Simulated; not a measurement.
Reactions of `C#[C][Al]([CH3])[CH3]`.

Isolated molecules relaxed with PBE0-D4/def2-TZVP; ΔE leaves out vibrations. CCSD(T)/CBS adds triple-zeta CCSD(T) − MP2 to the extrapolated MP2 energy (def2 sets, frozen cores). This one scheme is used for every species. Functionals use def2-TZVPP. For Ga outer-core shells are correlated without core-valence functions, which leaves a few kJ/mol of doubt a bond. Scalar relativity is left out up to krypton. Each species was taken in one conformer, which may not be the lowest.

| reaction | ωB97M-V (kcal/mol) | HF/CBS(def2) (kcal/mol) |
| --- | --- | --- |
| `C#[C][Al]([CH3])[CH3]` + `C#N` → `[CH3][Al]([CH3])[C]#N` + `C#C` | -4.2 | -4.8 |
| `C#[C][Al]([CH3])[CH3]` + `OB(O)O[SiH3]` → `COB(O)O[SiH3]` + `C#[C][AlH][CH3]` | 26.9 | 23.5 |
| `C#[C][Al]([CH3])[CH3]` + `FB1N[SiH2]1` → `C#[C][Al]([CH3])[F]` + `CB1N[SiH2]1` | -18.8 | -19.5 |
| `C#[C][Al]([CH3])[CH3]` + `COB(N)O` → `COB(N)OC` + `C#[C][AlH][CH3]` | 24.2 | 20.3 |
| `C#[C][Al]([CH3])[CH3]` + `[Cl][GaH][Cl]` → `C#[C][Ga]([Cl])[Cl]` + `[CH3][AlH][CH3]` | 10.4 | 9.8 |
| `C#[C][Al]([CH3])[CH3]` + `CC(C)S` → `CC(C)[S][Al]([CH3])[CH3]` + `C#C` | -11.6 | -8.4 |
| `C#[C][Al]([CH3])[CH3]` + `C=C=N` → `C#CN=C=C` + `[CH3][AlH][CH3]` | 32.2 | 33.4 |
| `C#[C][Al]([CH3])[CH3]` + `O=C/C=C\O` → `[CH3][Al-]1([CH3])[O]C=CC=[O+]1` + `C#C` | -45.9 | -50.7 |

(1) Give the CCSD(T)/CBS values in the same order. (An estimate is asked.)

Largest T1 diagnostic: 0.018, for `O=C/C=C\O`.

Results:

(1) The calculation gave: -3.6, 27.2, -20.4, 24.6, 9.5, -12.2, 33.5, -45.5 kcal/mol.

Wall-clock times of runs on species here (3 to 20 atoms): PBE0-D4/def2-TZVPP single point (21 runs), 0.3 to 3.7 s each on 2 to 8 threads, plus one NVIDIA H100 GPU for 3 of the runs; PBE0-D4/def2-TZVP vibrational analysis (18 runs), 3.6 s to 2.8 min each on 2 to 8 threads. They ran on various AMD EPYC, Arm Neoverse and Intel Xeon processors (where recorded). Some hosts and some GPUs were shared, and the program was a development build.
